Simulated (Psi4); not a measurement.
Intended: C3H8NO (SMILES CN(C)C=[OH+]), charge +1, singlet, geometry from GFN2-xTB, CCSD/STO-3G in Psi4.

Psi4 was given this input:
```
memory 2 GB

molecule {
1 1
C    -0.73167972   -1.14649548    0.58147152
N    -0.32749045    0.16294619    0.12467996
C    -1.27175011    1.22630015    0.36089755
C     0.80219514    0.36526470   -0.45731035
O     1.63846582   -0.60936410   -0.66156684
H    -0.93219996   -1.11495839    1.65241951
H     0.04658152   -1.87864371    0.38168376
H    -1.64787047   -1.44599768    0.07212058
H    -0.90275906    2.17745703   -0.01518407
H    -1.46261890    1.31766064    1.43103265
H    -2.21775428    0.99337170   -0.12983891
H     1.04430255    1.37695391   -0.77701860
H     2.46443317   -0.36197009   -1.10579244
units bohr
}

set {
  basis sto-3g
}

energy('ccsd')
print_variables()
```

Output, abridged:

```
   => Loading Basis Set <=

    Name: STO-3G
    Role: ORBITAL
    Keyword: BASIS

         ---------------------------------------------------------
                                   SCF
               by Justin Turney, Rob Parrish, Andy Simmonett
                          and Daniel G. A. Smith
                              RHF Reference
         ---------------------------------------------------------

  ==> Geometry <==

    Molecular point group: c1
    Full point group: C1

    Geometry (in Bohr), charge = 1, multiplicity = 1:

       Center              X                  Y                   Z               Mass
    ------------   -----------------  -----------------  -----------------  -----------------
         C           -0.779887740150    -1.132291589421     0.601642356300    12.000000000000
         N           -0.375698470150     0.177150080579     0.144850796300    14.003074004430
         C           -1.319958130150     1.240504040579     0.381068386300    12.000000000000
         C            0.753987119850     0.379468590579    -0.437139513700    12.000000000000
         O            1.590257799850    -0.595160209421    -0.641396003700    15.994914619570
         H           -0.980407980150    -1.100754499421     1.672590346300     1.007825032230
         H           -0.001626500150    -1.864439819421     0.401854596300     1.007825032230
         H           -1.696078490150    -1.431793789421     0.092291416300     1.007825032230
         H           -0.950967080150     2.191660920579     0.004986766300     1.007825032230
         H           -1.510826920150     1.331864530579     1.451203486300     1.007825032230
         H           -2.265962300150     1.007575590579    -0.109668073700     1.007825032230
         H            0.996094529850     1.391157800579    -0.756847763700     1.007825032230
         H            2.416225149850    -0.347766199421    -1.085621603700     1.007825032230

  Running in c1 symmetry.

  Rotational constants: A =      1.09108  B =      0.48198  C =      0.34638 [cm^-1]
  Rotational constants: A =  32709.73930  B =  14449.37022  C =  10384.25821 [MHz]
  Nuclear repulsion =  363.863901546587670

  Charge       = 1
  Multiplicity = 1
  Electrons    = 40
  Nalpha       = 20
  Nbeta        = 20

  ==> Algorithm <==

  SCF Algorithm Type is PK.
  DIIS enabled.
  MOM disabled.
  Fractional occupation disabled.
  Guess Type is SAD.
  Energy threshold   = 1.00e-08
  Density threshold  = 1.00e-08
[...]
  @RHF Final Energy:  -229.61152086126884
    Total Energy =                       -229.6115208612688434
[...]
     5        -0.141051753787393    2.875e-05    0.002150    0.011190    0.011190    0.084469
     6        -0.141051719558126    4.419e-06    0.002150    0.011190    0.011190    0.084469
     7        -0.141051718951457    1.029e-06    0.002150    0.011190    0.011190    0.084469
     8        -0.141051722530921    1.769e-07    0.002150    0.011190    0.011190    0.084469
     9        -0.141051722707118    2.649e-08    0.002150    0.011190    0.011190    0.084469

    Iterations converged.

    Largest TIA Amplitudes:
             12   0        -0.0084992528
              9   0        -0.0057129414
             19   0         0.0029449450
             19   6        -0.0027908242
             18   4        -0.0024126840
             15   0         0.0021351982
             18   1        -0.0020352596
             18   2         0.0018678595
             10   1        -0.0017934569
             18   3        -0.0017032834

    Largest TIjAb Amplitudes:
     19  19   0   0        -0.0494786204
     12  12   0   0        -0.0256442124
     15  15   6   6        -0.0158828226
     15  15   5   5        -0.0153840286
      9   9   0   0        -0.0135064008
     12  19   0   0        -0.0123726773
     19  12   0   0        -0.0123726773
     16  16   4   4        -0.0120369470
     13  13   4   4        -0.0116514520
     18  19   4   0        -0.0112202453

    SCF energy       (wfn)                    = -229.611520861268843
    Reference energy (file100)                = -229.611520861269412

    Opposite-spin MP2 correlation energy      =   -0.098827512087211
    Same-spin MP2 correlation energy          =   -0.025724807719548
    Singles MP2 correlation energy            =   -0.000000000000000
    MP2 correlation energy                    =   -0.124552319806760
      * MP2 total energy                      = -229.736073181076165

    Opposite-spin CCSD correlation energy     =   -0.114282783293084
    Same-spin CCSD correlation energy         =   -0.026768939414034
    Singles CCSD correlation energy           =    0.000000000000000
    CCSD correlation energy                   =   -0.141051722707118
      * CCSD total energy                     = -229.752572583976530

  Variable Map:
  ----------------------------------------------------------------------------
[...]
  Array Variable Map:
  ----------------------------------------------------------------------------
[...]
[...]
```

### Question
What went wrong, and how is it mended?

### Answer
Units bohr was typed over coordinates in ångström. The run ends without an error, but with the wrong result: -229.75257 Eh against -244.60593 Eh for the correct input (14.85 Eh). Signs: nuclear repulsion 363.86 Eh in place of 192.55 Eh. Mend: drop the line.
```diff
-units bohr
 }
```
